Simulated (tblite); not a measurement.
All values are computed: GFN2-xTB (tblite) harmonic vibrations without scaling, gas phase. This tight-binding method is rough: wavenumbers can miss measured ones by several per cent, in bad cases by 10 to 20. Modes of hydrogen on silicon can be 10 to 20 % off. One conformer each. Open shells enter through the occupations alone, without spin polarisation, and single modes of such species can be off by tens of per cent. Thermal functions are those of the rigid rotor and harmonic oscillator, without mixing of conformers.

**Question.** Order these by their ideal-gas entropy at 500 K and 1 bar, highest first (J/(mol K)).
A. `C=C(C)C1=CCOC1`
B. `C#CC#CC`
C. `C#C/C=C/[CH][S-]` [radical]
D. `C=CC(=O)C1=CC(=O)[SiH2]C1`
E. `CC[C@H](C)n1ncc(C)n1`
F. `C#CC1(C#C)C[SiH2]CS1`
G. `C=C[C@@H]1CCOC(=O)C1`

**Answer.** E (556.8), D (549.4), F (539.0), G (481.5), A (464.7), C (416.3), B (356.6).

```
                   SMILES  atoms  mass (u)  symmetry number  modes under 300 cm⁻¹  ZPE (kJ/mol)  S translation (J/(mol K))  S rotation  S vibration  S spin      S     Cp
     CC[C@H](C)n1ncc(C)n1     23    139.11                1                     9         515.7                      181.2       130.4        245.2     0.0  556.8  268.5
C=CC(=O)C1=CC(=O)[SiH2]C1     18    152.03                1                     6         327.0                      182.3       133.3        233.9     0.0  549.4  251.5
     C#CC1(C#C)C[SiH2]CS1     17    152.01                1                     6         303.5                      182.3       130.8        226.0     0.0  539.0  248.4
     C=C[C@@H]1CCOC(=O)C1     19    126.07                1                     5         409.8                      179.9       128.0        173.5     0.0  481.5  226.9
           C=C(C)C1=CCOC1     18    110.07                1                     5         392.3                      178.2       124.3        162.1     0.0  464.7  213.0
         C#C/C=C/[CH][S-]     10     96.00                1                     5         169.1                      176.5       119.9        114.0     5.8  416.3  142.8
                  C#CC#CC      9     64.03                3                     4         167.9                      171.5        96.4         88.8     0.0  356.6  119.5
```

Entropies and Cp are for 500 K and 1 bar.

Cost: 6 of the runs behind this (GFN2-xTB harmonic vibrations; inputs of 9 to 19 atoms) needed 0.11 to 1.3 s of wall time each (median 0.48 s), on one thread of various Arm Neoverse and Intel Xeon processors. The hosts were shared with other jobs, which can slow a run.
